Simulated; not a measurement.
`COCC[SiH3]` + NH₃ → `COCCN` + SiH₄  (substitution at a C–Si bond)

Isolated molecules relaxed with PBE0-D4/def2-TZVP; ΔE leaves out vibrations. CCSD(T)/CBS adds triple-zeta CCSD(T) − MP2 to the extrapolated MP2 energy (def2 sets, frozen cores). This one scheme is used for every species. DFT in def2-TZVPP. Each species was taken in one conformer, which may not be the lowest.

| level | ΔE (kcal/mol) |
| --- | --- |
| PBE-QIDH | 16.5 |
| r2SCANh | 16.6 |
| MP2/def2-TZVPP | 17.2 |
| CCSD/CBS(def2) | 16.7 |

Problem. What does CCSD(T)/CBS give? (An estimate is asked.)

Solution. Computed: +16.9 kcal/mol. The listed levels differ from it by -0.4, -0.3, 0.3, -0.2 kcal/mol.

Largest T1 diagnostic among the species: 0.011.

In def2-TZVPP, CCSD(T) changes the Hartree–Fock value by +1.7 kcal/mol (the triples alone add +0.1 kcal/mol) and MP2 changes it by +3.2 kcal/mol. Leaving LDA and LC-ωPBE aside and taking each functional with its dispersion term where it has one, the values, not all of them listed here, spread over 1.6 kcal/mol, from CAM-B3LYP-D4 to B97M-V. LDA lies −1.1 kcal/mol from PBE without D4.

CCSD(T)/CBS has its own doubt, a few kJ/mol and more with outer-core shells, so smaller differences from it don't rank the levels.

Wall times of runs on species here (4 to 15 atoms): PBE0-D4/def2-TZVPP single point (4 runs), 0.45 to 5.5 s each; CCSD(T)/def2-TZVPP single point (4 runs), 1 s to 14 min each. They ran on 2 to 4 threads of various AMD EPYC and Arm Neoverse processors (where recorded). Some hosts were shared, so the times are rough. The program was a development build.
